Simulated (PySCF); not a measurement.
Family: strange bonding at carbon and silicon. Gas-phase values, no solvent. Each species was relaxed from one start; no search for lower structures was made at this level. Strings in code marks are SMILES. The disilyne relaxed to a strongly folded form, in which both silyl groups lean over the central Si–Si bond towards bridging it, not to the open trans-bent form that its SMILES suggests. All members: neutral, multiplicity 1. Level: ωB97X-D3(BJ)/def2-SVP // B3LYP-D3(BJ)/def2-SVP (PySCF), beside PBE-D3(BJ)/def2-SVP // B3LYP-D3(BJ)/def2-SVP (PySCF) at the same geometries.  Orbital energies are measured against the vacuum level.

| species | HOMO, PBE (eV) | HOMO, ωB97X-D3(BJ) (eV) |
|---|---|---|
| [1.1.1]propellane `C1C23CC12C3` | -6.27 | -9.79 |
| twistane `C1CC2CC3CCC2CC13` | -6.26 | withheld |
| pentasila[1.1.1]propellane `[SiH2]1[Si]23[SiH2][Si]12[SiH2]3` | -6.19 | -9.04 |
| disilyne with silyl groups `[SiH3][Si]#[Si][SiH3]` | -5.27 | -8.37 |
| diboryne with two imidazolylidenes `[B-](#[B-]c1[nH]cc[nH+]1)c1[nH]cc[nH+]1` | -2.55 | -5.24 |

Question: Fit y = a + b·x, y being the HOMO at the first level, to the 4 complete rows by least squares, with x = the PBE value in eV. Give a, b and the rms residual, and predict the withheld value.

Answer: Means of the 4 rows: x̄ = -5.07, ȳ = -8.11 eV. Σ(x − x̄)² = 9.0848 and Σ(x − x̄)(y − ȳ) = 10.342, so b = 1.138 and a = ȳ − b·x̄ = -2.340 eV. The rms residual is 0.234 eV. At x = -6.26 the line gives -9.46 eV. The run for twistane `C1CC2CC3CCC2CC13` gave -9.98 eV, so the line is off by 0.52 eV, more than twice the rms residual.

Codes: PySCF.
